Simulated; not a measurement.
Program: an electronic-structure code.

input.yaml

```yaml
crystal:
  periodic: [false, false, false]
  atoms:
    - { symbol: B, position_ang: [-0.153308, 0.303321, 0.462893] }
    - { symbol: "N", position_ang: [0.246349, -0.352721, 1.751456] }
    - { symbol: H, position_ang: [-0.418724, -1.035725, 2.090935] }
    - { symbol: H, position_ang: [1.154042, -0.798959, 1.72808] }
    - { symbol: H, position_ang: [0.70228, 0.320188, -0.408688] }
    - { symbol: H, position_ang: [-1.267389, 0.014477, 0.052072] }
    - { symbol: "N", position_ang: [-0.329325, 1.935114, 0.835251] }
    - { symbol: H, position_ang: [-0.706143, 2.429201, 0.027939] }
    - { symbol: C, position_ang: [0.914799, 2.559558, 1.305765] }
    - { symbol: H, position_ang: [1.278257, 1.947172, 2.133387] }
    - { symbol: H, position_ang: [1.642667, 2.527797, 0.492521] }
    - { symbol: H, position_ang: [0.762678, 3.593349, 1.631895] }
    - { symbol: H, position_ang: [-1.030882, 1.977829, 1.573194] }
basis:
  gaussian: { orbitals: "6-31G*" }
hamiltonian:
  xc: pbe0
neb:
  order_check: false
  images: 5
  f_tol: 0.2
  max_iterations: 8
  final_atoms:
    - { symbol: B, position_ang: [-0.0892111, 0.59717285, 0.41332158] }
    - { symbol: "N", position_ang: [-0.41409262, -0.31710784, 1.80952824] }
    - { symbol: H, position_ang: [-0.48973772, -1.31707602, 1.62888051] }
    - { symbol: H, position_ang: [0.31800371, -0.16597943, 2.50077678] }
    - { symbol: H, position_ang: [0.98731508, 0.14842542, 0.05359042] }
    - { symbol: H, position_ang: [-1.01915094, 0.30042387, -0.31579442] }
    - { symbol: "N", position_ang: [-0.09124353, 2.014048, 0.87143968] }
    - { symbol: H, position_ang: [-0.80293021, 2.58223227, 0.43221607] }
    - { symbol: C, position_ang: [1.15195331, 2.74282925, 0.98059497] }
    - { symbol: H, position_ang: [1.89093344, 2.13326618, 1.51475202] }
    - { symbol: H, position_ang: [1.61222055, 3.01502391, 0.01346421] }
    - { symbol: H, position_ang: [1.02678692, 3.67136456, 1.55684917] }
    - { symbol: H, position_ang: [-1.28554589, 0.01597797, 2.21708076] }
  initial_path:
    images:
      - { positions_ang: [[-0.153308, 0.303321, 0.462893], [0.246349, -0.352721, 1.751456], [-0.418724, -1.035725, 2.090935], [1.154042, -0.798959, 1.72808], [0.70228, 0.320188, -0.408688], [-1.267389, 0.014477, 0.052072], [-0.329325, 1.935114, 0.835251], [-0.706143, 2.429201, 0.027939], [0.914799, 2.559558, 1.305765], [1.278257, 1.947172, 2.133387], [1.642667, 2.527797, 0.492521], [0.762678, 3.593349, 1.631895], [-1.030882, 1.977829, 1.573194]] }
      - { positions_ang: [[-0.14512599, 0.22019333, 0.3002818], [0.16230016, -0.24184243, 1.79084756], [-0.56565802, -0.77989784, 2.20957784], [1.07487208, -0.47038076, 1.93517639], [0.75474846, 0.22222344, -0.50141845], [-1.24300063, 0.05229921, -0.14848591], [-0.29672089, 1.88323759, 0.76820699], [-0.85174541, 2.39184756, 0.20938456], [0.92680599, 2.50806577, 1.28511522], [1.43568116, 1.84645356, 1.87762384], [1.53382008, 2.7597046, 0.52467694], [0.73511944, 3.33544043, 1.83367377], [-0.72579542, 1.69325652, 1.59203945]] }
      - { positions_ang: [[-0.13694398, 0.13706567, 0.1376706], [0.07825132, -0.13096387, 1.83023911], [-0.71259204, -0.52407069, 2.32822068], [0.99570216, -0.14180252, 2.14227278], [0.80721691, 0.12425888, -0.59414891], [-1.21861226, 0.09012142, -0.34904382], [-0.26411679, 1.83136119, 0.70116299], [-0.99734782, 2.35449413, 0.39083013], [0.93881298, 2.45657354, 1.26446545], [1.59310533, 1.74573512, 1.62186068], [1.42497316, 2.99161221, 0.55683287], [0.70756088, 3.07753187, 2.03545253], [-0.42070883, 1.40868405, 1.61088491]] }
      - { positions_ang: [[-0.12876197, 0.053938, -0.0249406], [-0.00579752, -0.0200853, 1.86963067], [-0.85952607, -0.26824353, 2.44686352], [0.91653224, 0.18677573, 2.34936916], [0.85968537, 0.02629432, -0.68687936], [-1.19422389, 0.12794364, -0.54960174], [-0.23151268, 1.77948478, 0.63411898], [-1.14295024, 2.31714069, 0.57227569], [0.95081996, 2.4050813, 1.24381567], [1.75052949, 1.64501668, 1.36609752], [1.31612624, 3.22351981, 0.58898881], [0.68000233, 2.8196233, 2.2372313], [-0.11562225, 1.12411157, 1.62973036]] }
      - { positions_ang: [[-0.11557835, 0.23501628, 0.1211468], [-0.14189589, -0.11909281, 1.84959653], [-0.73626328, -0.61785436, 2.17420252], [0.71702273, 0.06919067, 2.39983837], [0.90222861, 0.06700469, -0.4400561], [-1.13586624, 0.18543705, -0.47166596], [-0.1847563, 1.85767252, 0.71322588], [-1.02961023, 2.40550455, 0.52558915], [1.01786441, 2.51766395, 1.15607544], [1.79733081, 1.80776651, 1.41564902], [1.41482434, 3.15402118, 0.39714727], [0.79559719, 3.10353705, 2.01043726], [-0.5055968, 0.75473371, 1.82551383]] }
      - { positions_ang: [[-0.10239473, 0.41609457, 0.26723419], [-0.27799425, -0.21810032, 1.82956239], [-0.6130005, -0.96746519, 1.90154151], [0.51751322, -0.04839438, 2.45030757], [0.94477184, 0.10771506, -0.19323284], [-1.07750859, 0.24293046, -0.39373019], [-0.13799992, 1.93586026, 0.79233278], [-0.91627022, 2.49386841, 0.47890261], [1.08490886, 2.6302466, 1.06833521], [1.84413213, 1.97051634, 1.46520052], [1.51352245, 3.08452254, 0.20530574], [0.91119205, 3.38745081, 1.78364321], [-0.89557134, 0.38535584, 2.02129729]] }
      - { positions_ang: [[-0.0892111, 0.59717285, 0.41332158], [-0.41409262, -0.31710784, 1.80952824], [-0.48973772, -1.31707602, 1.62888051], [0.31800371, -0.16597943, 2.50077678], [0.98731508, 0.14842542, 0.05359042], [-1.01915094, 0.30042387, -0.31579442], [-0.09124353, 2.014048, 0.87143968], [-0.80293021, 2.58223227, 0.43221607], [1.15195331, 2.74282925, 0.98059497], [1.89093344, 2.13326618, 1.51475202], [1.61222055, 3.01502391, 0.01346421], [1.02678692, 3.67136456, 1.55684917], [-1.28554589, 0.01597797, 2.21708076]] }
  n_images: 5
```

Command:

```bash
$ dft run input.yaml --threads 1 --pin off --max-ram 2048MiB --backend cpu --events-out ev --progress --plain --runs-dir out
```

What happens when this is run?

The input was rejected before any iteration.

```
Error: YAML parse error: error: line 49 column 3: unknown field `n_images`, expected one of images, spring, climbing, order_check, relax_end_points, f_tol, exx_force_gate, max_iterations, max_displacement, density_extrapolation, optimiser, initial_path, freeze_fraction, magnetization_jump, magnetization_bend, levels_near_fermi, parallel_images, constraints, final_atoms
  --> <input>:49:3
   |
47 |       - { positions_ang: [[-0.10239473, 0.41609457, 0.26723419], [-…
48 |       - { positions_ang: [[-0.0892111, 0.59717285, 0.41332158], [-0…
49 |   n_images: 5
   |   ^ unknown field `n_images`, expected one of images, spring, climbing, order_check, relax_end_points, f_tol, exx_force_gate, max_iterations, max_displacement, density_extrapolation, optimiser, initial_path, freeze_fraction, magnetization_jump, magnetization_bend, levels_near_fermi, parallel_images, constraints, final_atoms
```

Cost: the PBE0/6-31G* path search behind this (13 atoms in its input) lasted 0.02 s of wall time on one thread of Arm Neoverse V2. The host was shared, and the program was a development build.
